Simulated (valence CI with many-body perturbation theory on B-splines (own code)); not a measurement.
**Hs LXXVII: calculated level list**

Method: configuration interaction combined with many-body perturbation theory (CI+MBPT): four valence electrons over a frozen Dirac-Fock core [Ar] 3d10, a basis of 11 s, 11 p, 10 d, 8 f, 5 g, 2 h functions for each j, with the one-electron correlation potential Σ1, the two-electron term Σ2, the three-electron term Σ3, Breit, model QED; selected CI, second order for the rest, scaled by the run's own slope (own B-spline code, finite nucleus).

The last digits are not significant, and no measured levels were compared; by estimate large intervals hold to a few tenths of a per cent, small ones and those within an open d or f shell to about a per cent. Among the levels kept, up to 580 cm⁻¹ of a level comes from second order outside the variational space, and about a tenth of that is noise between levels of different J, which matters for small intervals.

Levels 1 to 45 of 170, with energies above the lowest level, (4s^2 4p1/2^2) J=0. "Leading %" is the weight of the configuration and term that name the level; weights of strongly mixed levels are sums over their largest components and can fall short. In the jj column 3d3/2^4 stands for four electrons in 3d with j = 3/2.

```
No.  Configuration  Term  J  E (eV)  Leading %                    Leading jj    Second component
  1        4s2 4p2    3P  0     0.0         67          4s^2 4p1/2^2 (100 %)     32 % 4s2 4p2 1S
  2        4s2 4p2    3P  1   762.1        100      4s^2 4p1/2 4p3/2 (100 %)                    
  3        4s2 4p2    1D  2   768.8         66      4s^2 4p1/2 4p3/2 (100 %)     34 % 4s2 4p2 3P
  4         4s 4p3   3P°  2   960.8         49       4s 4p1/2^2 4p3/2 (99 %)     24 % 4s 4p3 5S°
  5         4s 4p3   1P°  1   984.3         30       4s 4p1/2^2 4p3/2 (94 %)     28 % 4s 4p3 3D°
  6      4s2 4p 4d   3F°  2  1041.0         75      4s^2 4p1/2 4d3/2 (100 %)  20 % 4s2 4p 4d 1D°
  7      4s2 4p 4d   3D°  1  1074.8         48       4s^2 4p1/2 4d3/2 (94 %)  30 % 4s2 4p 4d 1P°
  8      4s2 4p 4d   3P°  2  1200.8         48       4s^2 4p1/2 4d5/2 (99 %)  35 % 4s2 4p 4d 3D°
  9      4s2 4p 4d   3F°  3  1203.1         47      4s^2 4p1/2 4d5/2 (100 %)  30 % 4s2 4p 4d 1F°
 10      4s 4p2 4d    3D  1  1241.9         48      4s 4p1/2^2 4d3/2 (100 %)   34 % 4s 4p2 4d 5F
 11      4s 4p2 4d    3D  2  1249.2         30       4s 4p1/2^2 4d3/2 (99 %)   15 % 4s 4p2 4d 5F
 12      4s 4p2 4d    3D  3  1397.2         38       4s 4p1/2^2 4d5/2 (98 %)   16 % 4s 4p2 4d 5D
 13      4s 4p2 4d    3D  2  1411.1         26       4s 4p1/2^2 4d5/2 (99 %)   24 % 4s 4p2 4d 3F
 14      4s2 4p 4f    3G  3  1494.6         73      4s^2 4p1/2 4f5/2 (100 %)   19 % 4s2 4p 4f 1F
 15      4s2 4p 4f    3F  2  1505.3         44       4s^2 4p1/2 4f5/2 (96 %)   31 % 4s2 4p 4f 1D
 16        4s2 4p2    3P  2  1537.9         64           4s^2 4p3/2^2 (96 %)     33 % 4s2 4p2 1D
 17      4s2 4p 4f    3D  3  1547.3         53       4s^2 4p1/2 4f7/2 (99 %)   30 % 4s2 4p 4f 3F
 18      4s2 4p 4f    3G  4  1548.0         42      4s^2 4p1/2 4f7/2 (100 %)   32 % 4s2 4p 4f 1G
 19        4s2 4p2    1S  0  1552.3         67           4s^2 4p3/2^2 (99 %)     32 % 4s2 4p2 3P
 20      4s 4p2 4f   3F°  2  1695.9         45       4s 4p1/2^2 4f5/2 (98 %)  30 % 4s 4p2 4f 5G°
 21      4s 4p2 4f   3F°  3  1698.5         28       4s 4p1/2^2 4f5/2 (96 %)  14 % 4s 4p2 4f 3G°
 22         4s 4p3   3D°  2  1713.6         48       4s 4p1/2 4p3/2^2 (98 %)     48 % 4s 4p3 5S°
 23         4s 4p3   3D°  3  1730.5         96       4s 4p1/2 4p3/2^2 (96 %)                    
 24         4s 4p3   3P°  0  1738.3         95       4s 4p1/2 4p3/2^2 (95 %)   5 % 4s2 4p 4d 3P°
 25      4s 4p2 4f   3F°  4  1745.5         40      4s 4p1/2^2 4f7/2 (100 %)  17 % 4s 4p2 4f 5D°
 26      4s 4p2 4f   3F°  3  1752.3         25       4s 4p1/2^2 4f7/2 (99 %)  23 % 4s 4p2 4f 3G°
 27         4s 4p3   3P°  1  1752.9         37       4s 4p1/2 4p3/2^2 (95 %)     23 % 4s 4p3 3S°
 28         4s 4p3   1D°  2  1754.1         70       4s 4p1/2 4p3/2^2 (92 %)     14 % 4s 4p3 3D°
 29         4s 4p3   3S°  1  1756.8         31       4s 4p1/2 4p3/2^2 (99 %)     29 % 4s 4p3 3P°
 30      4s2 4p 4d   3D°  2  1831.6         49       4s^2 4p3/2 4d3/2 (91 %)  20 % 4s2 4p 4d 1D°
 31      4s2 4p 4d   3F°  3  1833.6         50       4s^2 4p3/2 4d3/2 (98 %)  38 % 4s2 4p 4d 1F°
 32      4s2 4p 4d   3P°  0  1834.9         95       4s^2 4p3/2 4d3/2 (95 %)      5 % 4s 4p3 3P°
 33      4s2 4p 4d   3P°  1  1835.1         53       4s^2 4p3/2 4d3/2 (95 %)  37 % 4s2 4p 4d 3D°
 34            4p4    3P  2  1950.9         58        4p1/2^2 4p3/2^2 (86 %)         28 % 4p4 1D
 35      4s2 4p 4d   3F°  4  1956.1         99       4s^2 4p3/2 4d5/2 (99 %)                    
 36            4p4    1S  0  1965.3         54        4p1/2^2 4p3/2^2 (83 %)         28 % 4p4 3P
 37      4s2 4p 4d   1D°  2  1966.2         44       4s^2 4p3/2 4d5/2 (99 %)  43 % 4s2 4p 4d 3P°
 38      4s2 4p 4d   3D°  3  1984.5         66       4s^2 4p3/2 4d5/2 (98 %)  31 % 4s2 4p 4d 1F°
 39      4s 4p2 4d    5D  1  1987.8         49  4s 4p1/2 4p3/2 4d3/2 (100 %)   24 % 4s 4p2 4d 5F
 40      4s 4p2 4d    5D  0  1988.4         76   4s 4p1/2 4p3/2 4d3/2 (91 %)   12 % 4s 4p2 4d 3P
 41      4s 4p2 4d    5F  2  1989.0         42   4s 4p1/2 4p3/2 4d3/2 (94 %)   16 % 4s 4p2 4d 3F
 42      4s2 4p 4d   1P°  1  1990.8         62       4s^2 4p3/2 4d5/2 (98 %)  27 % 4s2 4p 4d 3P°
 43      4s 4p2 4d    5F  3  1993.8         40   4s 4p1/2 4p3/2 4d3/2 (99 %)   35 % 4s 4p2 4d 3F
 44      4s 4p2 4d    3G  4  2008.6         33   4s 4p1/2 4p3/2 4d3/2 (98 %)   21 % 4s 4p2 4d 1G
 45      4s 4p2 4d    3F  2  2020.6         61   4s 4p1/2 4p3/2 4d3/2 (96 %)   11 % 4s 4p2 4d 3P
```

The ionisation energy to 4s2 4p 2P°_1/2 of the next ion comes out as 6842.3 eV (NIST: 6840 ± 110 eV (theoretical)). All 170 levels together are meant to be complete up to 2636.8 eV.

The run behind this needed 2.1 min of wall time on one thread of Intel Xeon Platinum 8488C (Sapphire Rapids). The host was shared, so the time is rough.
